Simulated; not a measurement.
Tm2+, configuration [Xe] 4f11 5d2 (not the ground configuration). Method: Dirac Kohn-Sham, PBE, spin-unpolarised, spherical densities, finite nucleus; open shells are shared between the two j in proportion to 2j + 1; Fermi nuclear charge, rms radius 5.2256 fm; computed with a radial shooting solver on a logarithmic mesh with Libxc functionals.

Normalised radial functions P(r) = r R(r) (large component), r in bohr:

r,5d3/2
0.001309,0.0000
0.002032,0.0000
0.003155,0.0001
0.004899,0.0003
0.007607,0.0010
0.01181,0.0030
0.01834,0.0089
0.02848,0.0247
0.04421,0.0620
0.06865,0.1300
0.1066,0.2012
0.1655,0.1656
0.257,-0.0765
0.399,-0.3132
0.6196,-0.1262
0.962,0.3930
1.494,0.7247
2.301,0.6329
3.573,0.3120
5.547,0.0706

5d3/2: eigenvalue -17.056 eV, 2 radial nodes at r = 0.230, 0.697 bohr, <r> = 2.12 bohr, 90 % of the charge inside 3.29 bohr.

Run time: the calculation behind this needed 0.16 s (wall time) on one thread (processor not recorded).
